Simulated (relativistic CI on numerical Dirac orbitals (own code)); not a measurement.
## One change at a time: Cm XLIX

Base calculation: Dirac-Coulomb-Breit CI, orbitals from a KLI potential per configuration, model QED, unscaled Slater integrals.

CI space (outside the closed core [Ar] 3d10): 4s²4p⁶4d¹⁰4f², 4s²4p⁶4d⁹4f³, 4s²4p⁵4d¹⁰4f³, 4s²4p⁶4d¹⁰4f5s, 4s²4p⁶4d¹⁰4f5p, 4s4p⁶4d¹⁰4f³, 4s²4p⁶4d¹⁰5s², 4s²4p⁶4d⁹4f²5s, 4s²4p⁶4d¹⁰4f5d, 4s²4p⁶4d¹⁰5s5p, 4s²4p⁶4d¹⁰4f5f, 4s²4p⁶4d⁹4f²5p, 4s²4p⁶4d¹⁰5p5d, 4s²4p⁶4d¹⁰4f5g, 4s²4p⁶4d¹⁰4f6s, 4s²4p⁵4d¹⁰4f²5s, 4s²4p⁶4d¹⁰4f6p, 4s²4p⁶4d¹⁰4f6d, 4s²4p⁶4d¹⁰4f6f, 4s4p⁶4d¹⁰4f5s², 4s²4p⁶4d¹⁰4f7s, 4s4p⁶4d¹⁰4f²5s, 4s²4p⁶4d¹⁰4f7p, 4s4p⁶4d¹⁰4f5p², 4s²4p⁶4d¹⁰5p², 4s²4p⁶4d⁹5s5p², 4s²4p⁶4d¹⁰5s5d, 4s²4p⁶4d⁹5s²5d, 4p⁶4d¹⁰4f⁴, 4p⁶4d⁹4f⁵, 4p⁵4d¹⁰4f⁵, 4p⁶4d⁹4f⁴5s, 4s²4p⁶4d¹⁰5d², 4s²4p⁶4d⁹5s5d², 4p⁶4d¹⁰4f²5s², 4p⁶4d⁹4f³5s², 4p⁵4d¹⁰4f³5s², 4p⁶4d¹⁰4f5s²5p. Double excitations out of closed p, d and f shells are left out; levels of such configurations are missing from the list, as are those of other unlisted configurations, and high levels can miss mixing partners. These lack a partner that the ground configuration has and come out too high: 4s²4p⁶4d⁹4f²5p, 4s²4p⁵4d¹⁰4f²5s.

The lowest level and the first level of each name with at least 55 % of one term (blank where a level has no safe partner in the second run):

```
            Level  Base (cm⁻¹)  Shift (cm⁻¹)
4s²4p⁶4d¹⁰4f² ³H4            0             0
4s²4p⁶4d¹⁰4f² ³F2        39716           -12
4s²4p⁶4d¹⁰4f² ³P0       146610           -39
4s²4p⁶4d¹⁰4f² ³H5       148973          -523
4s²4p⁶4d¹⁰4f² ³F3       172440          -522
4s²4p⁶4d¹⁰4f² ¹I6       218215          -578
4s²4p⁶4d¹⁰4f² ³P1       255648          -520
4s²4p⁶4d¹⁰4f² ³F4       328711         -1049
4s²4p⁶4d¹⁰4f² ³H6       328856          -994
4s²4p⁶4d¹⁰4f² ¹S0       504850         -1006
4s²4p⁶4d⁹4f³ ⁵G°2      2509236          +889
4s²4p⁶4d⁹4f³ ⁵D°0      2603385          +830
```

At this charge energies of transitions that change n are usually good to better than 1 %, and those within a shell (Δn = 0) to a few per cent.

Question: One thing was changed in a second run, which moved the levels as shown. Which?
A. only the first 3 configurations
B. QED terms removed
C. Breit term removed
D. configuration mixing switched off

Answer: B. QED terms removed. QED shifts follow the density of s (and p1/2) electrons at the nucleus, so configurations move by their count of such electrons; where none moves, the smaller shifts of p3/2 electrons and of j = l + 1/2 against j = l − 1/2 set the pattern.

LS names give the leading component of a level, which can be under half, so a name can repeat, a term be missing and a line seem to break the LS rules.

Time and hardware: of two timed runs behind this, the shorter took 6 s of wall time and the longer 7.6 s, on one thread of Intel Xeon 6975P-C (Granite Rapids). The hosts were shared with other jobs.
